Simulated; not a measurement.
A set of 12 reactions (redistribution), with CCSD(T)/CBS values in kJ/mol:

```csv
reaction,ΔE
`BC(=C)S[SiH2]F` + `C[SeH]` → `F[SiH2][SeH]` + `BC(=C)SC`,-6.2
`[SnH3][SnH3]` + `N[SiH2]S[SiH3]` → `[SiH3][S][SnH3]` + `N[SiH2][SnH3]`,53.3
`O=[CH][SnH3]` + `[CH3][Ga]([CH3])[C]#N` → `N#[C][SnH3]` + `[CH3][Ga]([CH3])[CH]=O`,28.0
`F[SiH2]F` + `C[Se]C(O)F` → `C[SiH](F)F` + `OC(F)[SeH]`,-63.5
`O[SiH2]S` + `[OH][GeH]([F])[SiH3]` → `[SiH3][SiH2]S` + `[OH][GeH]([OH])[F]`,62.0
`CB(F)[SeH]` + `C[O][SnH2][OH]` → `C[O][SnH2][SeH]` + `CB(O)F`,-141.8
`FC[NH][AlH2]` + `BC(=C)N1C[SiH2]1` → `[AlH2][N]1C[SiH2]1` + `BC(=C)NCF`,-17.3
`B[S][GaH][Cl]` + `C=C[CH2][GeH3]` → `C=[CH][GaH][Cl]` + `BS[CH2][GeH3]`,95.7
`CCO[SiH](C)F` + `O=C=NB(F)F` → `C[SiH](F)N=C=O` + `CCOB(F)F`,-31.0
`C#[C][GeH2][SiH3]` + `B[Si](C)(F)Cl` → `C#[C][GeH2][Cl]` + `B[Si](C)(F)[SiH3]`,66.5
`C=[N][AlH][SiH3]` + `NBF` → `C=[N][AlH][NH2]` + `FB[SiH3]`,85.3
`F[SiH2][CH2][GeH3]` + `[CH3][Al]([CH3])[F]` → `[CH3][Al]([F])[SiH2]F` + `C[CH2][GeH3]`,76.6
```

Computed with an electronic-structure code on PBE0-D4/def2-TZVP structures; ΔE is electronic, products minus reactants. CBS: MP2 limit from def2 TZ/QZ plus the TZ coupled-cluster correction, frozen cores. This one scheme is used for every species. Functionals use def2-TZVPP. B3LYP here is the variant with VWN-RPA as its local correlation; programs differ in this. def2 core potentials past Kr. For Ga, Ge, Se, Sn outer-core shells are correlated without core-valence functions, which leaves a few kJ/mol of doubt a bond. Scalar relativity is left out up to krypton. One conformer a species, not always the lowest.

Problem. Give the mean, mean absolute and largest difference (level minus CCSD(T)/CBS, kJ/mol) for: PBE-D4, PBE0-D4, ωB97M-V, PBE, r2SCAN, B3LYP, MP2/def2-TZVPP, SCS-MP2/def2-TZVPP, CCSD/def2-TZVPP, CCSD(T)/def2-TZVPP, HF/def2-QZVPP, SCS-MP2/def2-QZVPP, MP2/CBS(def2), CCSD/CBS(def2). (Estimate.)

Solution. The program gave:
```tsv
level	mean	mean absolute	largest
PBE-D4	-0.6	5.4	16.0
PBE0-D4	-0.6	4.8	14.1
ωB97M-V	0.9	2.5	6.9
PBE	-0.9	5.6	15.8
r2SCAN	0.3	3.4	-9.9
B3LYP	-0.1	3.5	-7.4
MP2/def2-TZVPP	2.0	2.4	8.6
SCS-MP2/def2-TZVPP	1.0	2.4	6.3
CCSD/def2-TZVPP	-0.3	1.7	4.6
CCSD(T)/def2-TZVPP	0.0	1.9	-4.7
HF/def2-QZVPP	-1.4	4.4	-12.7
SCS-MP2/def2-QZVPP	0.9	2.0	5.7
MP2/CBS(def2)	2.0	2.6	9.8
CCSD/CBS(def2)	-0.3	0.9	-2.3
```

The largest T1 diagnostic in the set is 0.016, for `O=[CH][SnH3]` (customary mark 0.02).

CCSD(T)/CBS is a level of theory with its own doubt, and the functionals carry their triple-zeta basis error, so these figures describe this set and don't rank the functionals.

Wall-clock times of runs on species here (5 to 15 atoms): PBE-D4/def2-TZVPP single point (48 runs), 0.45 to 9 s each on 2 to 4 threads, plus one NVIDIA H100 GPU for one of the runs; wB97M-V/def2-TZVPP single point (48 runs), 1.6 s to 2.9 min each on 2 to 4 threads, plus one NVIDIA H100 GPU for one of the runs; CCSD(T)/def2-QZVPP single point (4 runs), 11 s to 2.8 min each on 2 to 4 threads, plus one NVIDIA H100 GPU for 2 of the runs; PBE0-D4/def2-TZVP vibrational analysis (35 runs), 4.1 s to 7.6 min each on 2 to 4 threads, plus one NVIDIA H100 GPU for one of the runs. They ran on various AMD EPYC, Arm Neoverse and Intel Xeon processors (where recorded). Some hosts and some GPUs were shared with other jobs. The program was a development build.
